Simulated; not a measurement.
CHF3W⁻, that is W(CH)F3 with one electron more. Charge -1, multiplicity 2. Geometry r2SCAN-D4/def2-SVP, that of the neutral singlet; atoms count from 1.

```xyz
6

W     0.4130    0.2871   -0.1870
C    -0.9275   -0.6445    0.4204
H    -1.7694   -1.2297    0.8015
F     0.8469    1.4323    1.2264
F    -0.2823    1.1508   -1.6932
F     1.7193   -0.9960   -0.5681
```

In the def2 sets W takes a core potential; there is no spin–orbit coupling. The highest occupied level of the charge -1 doublet lies above zero (up to 1.90 eV). Energy differences disagree on whether the electron is bound (positive means bound): 0.07 eV (vertical, against the charge 0 singlet, at PBE0-D4/def2-TZVPD), but -0.10 eV at r2SCAN-D4/def2-TZVPD.

Q: Estimate the Mulliken populations from the PBE0/def2-TZVPD orbitals of the program.

A: 
| atom | charge (e) | spin (α − β) | d electrons |
| --- | --- | --- | --- |
| W1 | 1.13 | 0.95 | 3.92 |
| C2 | -0.53 | -0.05 | – |
| H3 | 0.14 | 0.03 | – |
| F4 | -0.61 | 0.04 | – |
| F5 | -0.60 | 0.04 | – |
| F6 | -0.53 | -0.01 | – |
Mulliken values depend strongly on the basis. With diffuse functions, as here, like atoms can get unlike values, and bond orders can come out too low or too high.

Q: Where does the spin sit?

A: Summed by element: W 0.95, C -0.05, H 0.03, F 0.07, of 1 unpaired in all. Largest on single atoms: W1 0.95, C2 -0.05, F4 0.04.

Q: And the Mayer bond orders between heavy atoms (over 0.3)?

A: W1–C2 2.65 (1.74 Å); W1–F4 0.74 (1.87 Å); W1–F5 0.74 (1.87 Å); W1–F6 0.71 (1.87 Å).
